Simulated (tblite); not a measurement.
C7H12BF.
Atom-mapped SMILES: `[CH2:1]=[CH:2][BH:3][C@@H:4]1[CH2:5][CH2:6][C@@H:7]([F:8])[CH2:9]1` (hydrogens: H10, H11 on C1; H12 on C2; H13 on B3; H14 on C4; H15, H16 on C5; H17, H18 on C6; H19 on C7; H20, H21 on C9)

Computed with GFN2-xTB (tblite), gas phase: L-BFGS steps from a force-field or distance-geometry start until the largest atomic force falls under 0.01 eV/Å.

Geometry at step 8:
```
atom  x, y, z in Å
C1      3.6990   -0.2026    0.0280
C2      2.6143    0.4774   -0.3326
B3      1.2574   -0.2153   -0.5811
C4     -0.0106    0.4322    0.1087
C5     -0.6165   -0.6472    1.0523
C6     -2.0043   -0.9534    0.4840
C7     -2.4329    0.4042   -0.0653
F8     -2.7157    1.2630    0.9880
C9     -1.1819    0.8845   -0.7957
H10     3.6821   -1.2809    0.0593
H11     4.6057    0.2781    0.3602
H12     2.6646    1.5635   -0.2964
H13     1.1925   -1.2688   -1.0996
H14     0.2775    1.2945    0.7164
H15     0.0063   -1.5420    1.1122
H16    -0.7171   -0.2345    2.0571
H17    -2.6862   -1.3360    1.2445
H18    -1.9543   -1.6684   -0.3437
H19    -3.3431    0.3859   -0.6780
H20    -1.1997    1.9651   -0.9284
H21    -1.1461    0.4175   -1.7811
```

**Question.** Give the atomic forces at this geometry.

**Answer.** 
```json
{"atom": "C1", "Fx (eV/Å)": "0.046", "Fy (eV/Å)": "-0.014", "Fz (eV/Å)": "0.066"}
{"atom": "C2", "Fx (eV/Å)": "-0.065", "Fy (eV/Å)": "0.011", "Fz (eV/Å)": "-0.005"}
{"atom": "B3", "Fx (eV/Å)": "0.026", "Fy (eV/Å)": "0.057", "Fz (eV/Å)": "-0.059"}
{"atom": "C4", "Fx (eV/Å)": "0.014", "Fy (eV/Å)": "-0.057", "Fz (eV/Å)": "0.020"}
{"atom": "C5", "Fx (eV/Å)": "-0.094", "Fy (eV/Å)": "-0.020", "Fz (eV/Å)": "-0.004"}
{"atom": "C6", "Fx (eV/Å)": "-0.036", "Fy (eV/Å)": "0.051", "Fz (eV/Å)": "0.050"}
{"atom": "C7", "Fx (eV/Å)": "-0.012", "Fy (eV/Å)": "-0.103", "Fz (eV/Å)": "0.006"}
{"atom": "F8", "Fx (eV/Å)": "-0.025", "Fy (eV/Å)": "-0.082", "Fz (eV/Å)": "-0.110"}
{"atom": "C9", "Fx (eV/Å)": "-0.075", "Fy (eV/Å)": "-0.014", "Fz (eV/Å)": "0.036"}
{"atom": "H10", "Fx (eV/Å)": "0.105", "Fy (eV/Å)": "0.019", "Fz (eV/Å)": "-0.023"}
{"atom": "H11", "Fx (eV/Å)": "0.070", "Fy (eV/Å)": "-0.044", "Fz (eV/Å)": "-0.034"}
{"atom": "H12", "Fx (eV/Å)": "0.016", "Fy (eV/Å)": "-0.077", "Fz (eV/Å)": "-0.025"}
{"atom": "H13", "Fx (eV/Å)": "-0.045", "Fy (eV/Å)": "0.165", "Fz (eV/Å)": "-0.047"}
{"atom": "H14", "Fx (eV/Å)": "-0.023", "Fy (eV/Å)": "-0.025", "Fz (eV/Å)": "0.006"}
{"atom": "H15", "Fx (eV/Å)": "-0.057", "Fy (eV/Å)": "0.063", "Fz (eV/Å)": "0.011"}
{"atom": "H16", "Fx (eV/Å)": "-0.008", "Fy (eV/Å)": "-0.056", "Fz (eV/Å)": "-0.019"}
{"atom": "H17", "Fx (eV/Å)": "0.003", "Fy (eV/Å)": "0.049", "Fz (eV/Å)": "-0.052"}
{"atom": "H18", "Fx (eV/Å)": "0.015", "Fy (eV/Å)": "0.125", "Fz (eV/Å)": "0.140"}
{"atom": "H19", "Fx (eV/Å)": "0.087", "Fy (eV/Å)": "-0.020", "Fz (eV/Å)": "-0.004"}
{"atom": "H20", "Fx (eV/Å)": "0.037", "Fy (eV/Å)": "0.000", "Fz (eV/Å)": "-0.003"}
{"atom": "H21", "Fx (eV/Å)": "0.020", "Fy (eV/Å)": "-0.028", "Fz (eV/Å)": "0.049"}
```

The largest, 0.19 eV/Å, acts on H18; the rms over all components is 0.056 eV/Å. The forces sum to zero within rounding, as they must for an isolated molecule in no field.

**Question.** Give the force on H18 in Eh/bohr and in nN.

**Answer.** 0.188 eV/Å ÷ 51.422 = 0.00366 Eh/bohr, and 0.188 eV/Å × 1.602 = 0.30 nN.

**Question.** How far is this geometry from the end of the optimisation?

**Answer.** 0.196 eV above it, and 1.193 Å rms away after alignment. The bonds farthest from their final lengths, with half the difference of the two atoms' forces along the bond (positive lengthens):

```tsv
bond	now (Å)	final (Å)	force along bond (eV/Å)
C4–C5	1.556	1.535	0.00
C4–C9	1.547	1.537	+0.04
C6–C7	1.526	1.536	-0.06
C4–H14	1.094	1.101	0.00
C6–H18	1.095	1.089	-0.06
B3–C4	1.582	1.577	0.00
```

The angle farthest from its final value is B3–C4–C5, 107.0° against 118.9°.

Of the 3 listed bonds off by 0.010 Å or more, this force points towards the final length in 0.

The cost below is that of the whole relaxation. Hardware: Arm Neoverse V1, one thread, shared host with 32 logical CPUs at a one-minute load of 25. Cost: 1.9 s.
